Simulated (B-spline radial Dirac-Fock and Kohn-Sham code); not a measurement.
Method: relaxed Dirac-Fock hole states (ΔSCF) with Breit and QED corrections and a finite nucleus. Computed with a B-spline atomic structure program. Free neutral atoms.

Question: Order these X-ray lines by photon energy, lowest first.
A. Tl Lβ6
B. Os Lη
C. Tb Lγ4
D. Th Lγ6
E. Md Lβ7
F. Rb Kβ3

Answer: C (8688.2 eV), B (9328.6 eV), A (11802.5 eV), F (14948.1 eV), D (19598.3 eV), E (20880.1 eV).
